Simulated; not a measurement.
Reactions of C4H15GeNSi, SMILES `CC[N]([GeH3])[SiH](C)C`.

Computed with an electronic-structure code on PBE0-D4/def2-TZVP structures; ΔE is electronic, products minus reactants. CCSD(T)/CBS adds triple-zeta CCSD(T) − MP2 to the extrapolated MP2 energy (def2 sets, frozen cores). This one scheme is used for every species, atoms too. For atomizations the MP2-based limit and the directly extrapolated one differ by several kJ/mol either way, and by 10 to 25 for some Ge, Se and Sn compounds, so smaller differences from it don't rank the levels. DFT in def2-TZVPP. B3LYP here is the variant with VWN-RPA as its local correlation; programs differ in this. Open shells (•) are unrestricted, without spin–orbit coupling. Spin–orbit coupling would lower the free atoms: a little for C, Si; clearly for Ge. Bonds to Ge are less sure, by a few kJ/mol each and by 10 to 20 or more in all where they break to atoms, as the def2 sets lack core-valence functions. Scalar relativity is left out up to krypton. Each species was taken in one conformer, which may not be the lowest.

| reaction | B3LYP-D4 (kJ/mol) | MP2/CBS(def2) (kJ/mol) | r2SCAN-D4 (kJ/mol) | CCSD(T)/CBS(def2) (kJ/mol) |
| --- | --- | --- | --- | --- |
| `CC[N]([GeH3])[SiH](C)C` + `BNC(C)C` → `BN(C(C)C)[SiH](C)C` + `CC[NH][GeH3]` | 24 | 22 | 23 | 22 |
| `CC[N]([GeH3])[SiH](C)C` → 4 C• + Ge• + 15 H• + N• + Si• | 7935 | 7970 | 7930 | 7940 |
| `CC[N]([GeH3])[SiH](C)C` + silanol → `C[SiH](C)O[SiH3]` + `CC[NH][GeH3]` | -59 | -52 | -60 | -55 |
| `CC[N]([GeH3])[SiH](C)C` → `C[Si]C` + `CC[NH][GeH3]` | 290 | 317 | 306 | 296 |
| `CC[N]([GeH3])[SiH](C)C` + H₂ → `C[SiH2]C` + `CC[NH][GeH3]` | 43 | 56 | 42 | 46 |
| `CC[N]([GeH3])[SiH](C)C` + PH₃ → `C[SiH](C)P` + `CC[NH][GeH3]` | 42 | 44 | 34 | 42 |
| `CC[N]([GeH3])[SiH](C)C` + `[NH2][AlH2]` → `C[SiH](C)[AlH][NH2]` + `CC[NH][GeH3]` | 70 | 81 | 63 | 71 |
| `CC[N]([GeH3])[SiH](C)C` + `S[SiH2]Cl` → `C[SiH](C)S[SiH2]Cl` + `CC[NH][GeH3]` | -15 | -17 | -19 | -13 |

Largest T1 diagnostic: 0.013, for PH₃.

Wall-clock times of runs on species here (2 to 24 atoms): PBE0-D4/def2-TZVPP single point (15 runs), 0.05 to 24 s each on 2 to 5 threads, plus one NVIDIA H100 GPU for 4 of the runs; PBE0-D4/def2-TZVP vibrational analysis (10 runs), 0.15 s to 2.9 min each on 2 to 4 threads, plus one NVIDIA H100 GPU for one of the runs. They ran on various AMD EPYC and Arm Neoverse processors (where recorded). Some hosts and some GPUs were shared, and the program was a development build.
